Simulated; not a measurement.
The input (input.yaml):

```yaml
crystal:
  periodic: [false, false, false]
  atoms:
    - { symbol: Al, position_ang: [-0.027868, -0.706956, -0.417192] }
    - { symbol: C, position_ang: [0.080684, -0.324689, 2.72941] }
    - { symbol: H, position_ang: [-0.788475, -0.558842, 3.354379] }
    - { symbol: H, position_ang: [0.980601, -0.624555, 3.280253] }
    - { symbol: C, position_ang: [0.120786, 1.15481, 2.373576] }
    - { symbol: H, position_ang: [0.178935, 1.772303, 3.280596] }
    - { symbol: H, position_ang: [0.994294, 1.403373, 1.758573] }
    - { symbol: H, position_ang: [-0.779314, 1.467921, 1.825454] }
    - { symbol: C, position_ang: [1.722058, 0.020764, -0.940434] }
    - { symbol: H, position_ang: [2.354622, -0.751927, -1.399627] }
    - { symbol: H, position_ang: [1.640396, 0.854951, -1.649608] }
    - { symbol: H, position_ang: [2.277893, 0.393377, -0.067413] }
    - { symbol: C, position_ang: [-1.70754, 0.213351, -0.861483] }
    - { symbol: H, position_ang: [-2.584415, -0.242331, -0.384284] }
    - { symbol: H, position_ang: [-1.682038, 1.274962, -0.576622] }
    - { symbol: H, position_ang: [-1.881016, 0.193888, -1.947601] }
    - { symbol: H, position_ang: [-0.075714, -2.0887, 0.329887] }
    - { symbol: H, position_ang: [0.019011, -1.005502, 1.856337] }
basis:
  gaussian: { orbitals: "6-31G*" }
hamiltonian:
  xc: pbe0
  dispersion: d4
relax:
  f_tol: 0.03
  max_steps: 50
```

Command:

```bash
$ dft run input.yaml --threads 2 --pin off --max-ram 3072MiB --backend cpu --events-out ev --progress --plain --runs-dir out
```

Hardware: 2 threads of Arm Neoverse V2, on a shared host.

**Question.** Roughly how long does this run take, and how much memory?

**Answer.** 85 s, with a peak of 0.25 GiB, for 30 ionic steps.
